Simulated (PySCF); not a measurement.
Intended: H₃Si, charge +1, singlet, geometry from GFN2-xTB (a state made from the parent by changing its charge), B3LYP/6-31G** (PySCF).

The PySCF input:
```python
from pyscf import gto, scf, dft

mol = gto.Mole()
mol.atom = '''
    Si    0.00000000   -0.00000000   -0.00000000
    H    -0.00225122    1.46487536   -0.01035909
    H     1.26905148   -0.73079251   -0.03772063
    H    -1.26680026   -0.73408285    0.04807972
'''
mol.basis = '6-31g**'
mol.charge = 1
mol.verbose = 4
mol.unit = 'Bohr'
mol.build()

mf = dft.RKS(mol)
mf.xc = 'b3lyp'
mf.kernel()
```

It wrote (shortened):

```
PySCF version 2.14.0

[INPUT] verbose = 4
[INPUT] num. atoms = 4
[INPUT] num. electrons = 16
[INPUT] charge = 1
[INPUT] spin (= nelec alpha-beta = 2S) = 0
[INPUT] symmetry False subgroup None
[INPUT] Mole.unit = Bohr
[INPUT] Symbol           X                Y                Z      unit          X                Y                Z       unit  Magmom
[INPUT]  1 Si     0.000000000000   0.000000000000   0.000000000000 AA    0.000000000000   0.000000000000   0.000000000000 Bohr   0.0
[INPUT]  2 H     -0.001191294321   0.775178657350  -0.005481794354 AA   -0.002251220000   1.464875360000  -0.010359090000 Bohr   0.0
[INPUT]  3 H      0.671553122700  -0.386718742203  -0.019960897778 AA    1.269051480000  -0.730792510000  -0.037720630000 Bohr   0.0
[INPUT]  4 H     -0.670361828380  -0.388459915147   0.025442692131 AA   -1.266800260000  -0.734082850000   0.048079720000 Bohr   0.0

nuclear repulsion = 29.8529874706924
number of shells = 17
number of NR pGTOs = 72
number of NR cGTOs = 33
basis = 6-31g**
ecp = {}

******** <class 'pyscf.dft.rks.RKS'> ********
method = RKS
initial guess = minao
damping factor = 0
level_shift factor = 0
DIIS = <class 'pyscf.scf.diis.CDIIS'>
diis_start_cycle = 1
diis_space = 8
diis_damp = 0
SCF conv_tol = 1e-09
SCF conv_tol_grad = None
SCF max_cycles = 50
direct_scf = True
direct_scf_tol = 1e-13
XC library pyscf.dft.libxc version 7.1.2
    S. Lehtola, C. Steigemann, M. J. T. Oliveira, and M. A. L. Marques,  SoftwareX 7, 1–5 (2018)
XC functionals = b3lyp
    P. J. Stephens, F. J. Devlin, C. F. Chabalowski, and M. J. Frisch,  J. Phys. Chem. 98, 11623 (1994)
radial grids:
    Treutler-Ahlrichs [JCP 102, 346 (1995); DOI:10.1063/1.469408] (M4) radial grids

becke partition: Becke, JCP 88, 2547 (1988); DOI:10.1063/1.454033
pruning grids: <function nwchem_prune>
grids dens level: 3
symmetrized grids: False
atomic radii adjust function: <function treutler_atomic_radii_adjust>
small_rho_cutoff = 0
Set gradient conv threshold to 3.16228e-05
Initial guess from minao.
tot grids = 48608
init E= -291.446665406923
  HOMO = -0.534693189899091  LUMO = -0.20652712845866  gap/eV = 8.92985
cycle= 1 E= -289.136433766717  delta_E= 2.31  |g|= 0.185  |ddm|= 1.99
  HOMO = -0.723862831323179  LUMO = -0.413388343479486  gap/eV = 8.44844
cycle= 2 E= -289.143356221039  delta_E= -0.00692  |g|= 0.0277  |ddm|= 0.343
  HOMO = -0.738444015969187  LUMO = -0.417217647140867  gap/eV = 8.74101
cycle= 3 E= -289.143580210742  delta_E= -0.000224  |g|= 0.00648  |ddm|= 0.0399
  HOMO = -0.735328169860599  LUMO = -0.415038676534962  gap/eV = 8.71552
cycle= 4 E= -289.143590119417  delta_E= -9.91e-06  |g|= 0.000585  |ddm|= 0.00897
  HOMO = -0.735234173723267  LUMO = -0.414989199574119  gap/eV = 8.71431
cycle= 5 E= -289.143590154288  delta_E= -3.49e-08  |g|= 2.49e-05  |ddm|= 0.000424
  HOMO = -0.735219447229365  LUMO = -0.414981245908085  gap/eV = 8.71413
cycle= 6 E= -289.14359015443  delta_E= -1.42e-10  |g|= 8.28e-07  |ddm|= 5.64e-05
  HOMO = -0.73521947334042  LUMO = -0.414981351143386  gap/eV = 8.71412
Extra cycle  E= -289.143590154431  delta_E= -7.96e-13  |g|= 1.15e-07  |ddm|= 2.54e-06
converged SCF energy = -289.143590154431
```

Problem. Diagnose this run.

Solution. unit='Bohr' was typed over coordinates in ångström. The run ends without an error, but with the wrong result: -289.14359 Eh against -290.93520 Eh for the correct input (1124.3 kcal/mol). Signs: nuclear repulsion 29.85 Eh in place of 15.80 Eh. Mend: drop the unit.
```diff
 mol.charge = 1
-mol.unit = 'Bohr'
 mol.build()
```
